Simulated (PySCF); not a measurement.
Yb(III) with different ligands

Computed with PySCF 2.14.0, PBE0, def2-SVP on the ligands, density fitting, scalar-relativistic core potentials, no spin-orbit coupling, vacuum. The metal has lcecp-1-SVP with ECP59. Each complex is relaxed within the symmetry of a template of the same shape. Distances are means of the shortest metal–ligand contacts, charges and spins Mulliken's. lcecp potentials hold a fixed number of 4f electrons in the core, out of states, spins and gaps. Ligands: ox oxalate.

| complex | point group | M–first ligand (Å) | charge on M (e) | strongest infrared band, degenerate modes summed (cm⁻¹) | unstable modes (below −25 cm⁻¹) |
| --- | --- | --- | --- | --- | --- |
| [Yb(C4H4)]+ | C4v | 2.328 | 1.07 | 818 | 0 |
| [Yb(CO3)]+ | C2v | 1.963 | 1.46 | 2023 | 0 |

What does the calculation give for [Yb(ox)]+?

point group: C2v, M–first ligand (Å): 1.951, charge on M (e): 1.51, strongest infrared band, degenerate modes summed (cm⁻¹): 1989, unstable modes (below −25 cm⁻¹): 0.
```xyz
7

Yb    0.0000    0.0000   -0.6732
O     1.2462    0.0000    0.8277
O    -1.2462    0.0000    0.8277
C     0.7850    0.0000    2.1262
C    -0.7850    0.0000    2.1262
O     1.4552    0.0000    3.0913
O    -1.4552    0.0000    3.0913
```

One start shape was tried for each, so a minimum needn't be the lowest isomer.

Cost: 6 of the runs behind this (PySCF; inputs of 7 to 9 atoms) needed 17 to 74 s of wall time each (median 36 s), on 2 threads of AMD EPYC 7B13 (Zen 3) or Arm Neoverse V2. The hosts were shared with other jobs, which can slow a run.
